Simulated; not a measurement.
Reactions of CH$_{6}$FNO$_{2}$Si, SMILES `CO[Si](N)(O)F`.

Isolated molecules relaxed with PBE0-D4/def2-TZVP; ΔE leaves out vibrations. CCSD(T)/CBS adds triple-zeta CCSD(T) − MP2 to the extrapolated MP2 energy (def2 sets, frozen cores). This one scheme is used for every species. DFT in def2-TZVPP. Triplets are unrestricted, without spin–orbit coupling. For Br outer-core shells are correlated without core-valence functions, which leaves a few kJ/mol of doubt a bond. Scalar relativity is left out up to krypton. One conformer a species, not always the lowest.

| reaction | PBE-D4 (kJ/mol) |
| --- | --- |
| `CO[Si](N)(O)F` + H₂ → `N[SiH](O)F` + CH₃OH | 92 |
| `CO[Si](N)(O)F` + BH₃ → `B[Si](O)(F)OC` + NH₃ | 77 |
| `CO[Si](N)(O)F` + CH₄ → `CO[Si](C)(N)O` + H–F | 153 |
| `CO[Si](N)(O)F` + H–F → `CO[Si](O)(F)F` + NH₃ | -78 |
| `CO[Si](N)(O)F` → `NC(O)(F)[SiH2]O` | 399 |
| `CO[Si](N)(O)F` + HBr → `N[Si](O)(F)Br` + CH₃OH | 13 |
| `CO[Si](N)(O)F` + CH₄ → `CO[Si](C)(N)F` + H₂O | 105 |
| `CO[Si](N)(O)F` + H₂ → `CO[SiH](O)F` + NH₃ | 49 |
| `CO[Si](N)(O)F` + `C=C` → `C=C[Si](N)(F)OC` + H₂O | 98 |
| `CO[Si](N)(O)F` → `[CH2]` (triplet) + `N[Si](O)(O)F` | 387 |

Question: Give the CCSD(T)/CBS values in the same order. (Estimate.)

Answer: Computed: 100, 95, 162, -82, 446, 22, 113, 52, 108, 377 kJ/mol.

Largest T1 diagnostic: 0.012, for `NC(O)(F)[SiH2]O`.

Wall times of runs on species here: PBE0-D4/def2-TZVP relaxation (21 runs), 0.15 s to 1.8 min each. They ran on 2 to 4 threads of various AMD EPYC, Arm Neoverse and Intel Xeon processors (where recorded), plus one NVIDIA H100 GPU for 3 of the runs. Some shared hosts and GPUs; development build.
